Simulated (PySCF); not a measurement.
Intended: F4Zr, triplet, at a GFN2-xTB geometry (such geometries of metal compounds can be far from the true shape) (the triplet is an excited state: ZrF4 is d0, with a closed-shell singlet ground state) (all electrons, no relativity), PySCF with MN15/3-21G.

Here is a job for PySCF.
```python
from pyscf import gto, scf, dft

mol = gto.Mole()
mol.atom = '''
Zr    0.00000000   -0.00000000   -0.00000000
F     1.32167287    0.54618647   -1.30037845
F     1.15448737   -0.89461969    1.26607166
F    -1.37085876   -0.64975958   -1.19778199
F    -1.10530148    0.99819279    1.23208877
F    -1.10530148    0.99819279    1.23208877
'''
mol.basis = '3-21g'
mol.spin = 2
mol.verbose = 3
mol.build()

mf = dft.UKS(mol)
mf.xc = 'mn15'
mf.kernel()
```

What the program printed (banner, timings and long lists left out):

```
Traceback (most recent call last):
  File "input.py", line 15, in <module>
    mol.build()
  File "site-packages/pyscf/gto/mole.py", line 2604, in build
  File "site-packages/pyscf/gto/mole.py", line 2392, in nelec
RuntimeError: Electron number 85 and spin 2 are not consistent
Note mol.spin = 2S = Nalpha - Nbeta, not 2S+1
```

**Question.** Why isn't this the intended calculation, and what should change?

**Answer.** The line of atom 5 was pasted twice. The run stops with an error: `RuntimeError: Electron number 85 and spin 2 are not consistent`. Mend: delete the second copy.
```diff
-F    -1.10530148    0.99819279    1.23208877
```
The mended run converges to -3920.89331 Eh.
